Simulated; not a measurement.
The same hydrogenolysis along the group B, Al, Ga.

Gas-phase electronic energies from the program, PBE0-D4/def2-TZVP geometries. CBS: MP2 limit from def2 TZ/QZ plus the TZ coupled-cluster correction, frozen cores. This one scheme is used for every species. DFT in def2-TZVPP. For Ga outer-core shells are correlated without core-valence functions, which leaves a few kJ/mol of doubt a bond. Scalar relativity is left out up to krypton. Each species was taken in one conformer, which may not be the lowest. Close contacts that the SMILES don't draw, and that count in the energies: S···B 2.15 Å in `CBCS`; S···Al 2.50 Å in `[CH3][AlH][CH2]S`; S···Ga 2.67 Å in `[CH3][GaH][CH2]S`.

```csv
reaction,ωB97M-V (kcal/mol),B97M-V (kcal/mol)
`CBCS` + H₂ → `CBC` + H₂S,-13.9,-15.7
`[CH3][AlH][CH2]S` + H₂ → `[CH3][AlH][CH3]` + H₂S,-13.1,-14.2
`[CH3][GaH][CH2]S` + H₂ → `[CH3][GaH][CH3]` + H₂S,-15.9,-16.4
```

Question: Give the CCSD(T)/CBS values in the same order. (Estimate.)

Answer: Computed: -13.4, -12.9, -14.9 kcal/mol.

Largest T1 diagnostic: 0.012, for `[CH3][GaH][CH2]S`.

Wall-clock times of runs on species here (2 to 11 atoms): PBE0-D4/def2-TZVPP single point (8 runs), 0.05 to 6.5 s each; PBE0-D4/def2-TZVP vibrational analysis (8 runs), 0.15 s to 3.7 min each. They ran on 2 to 4 threads of Arm Neoverse V1 (where recorded). Some hosts were shared with other jobs. The program was a development build.
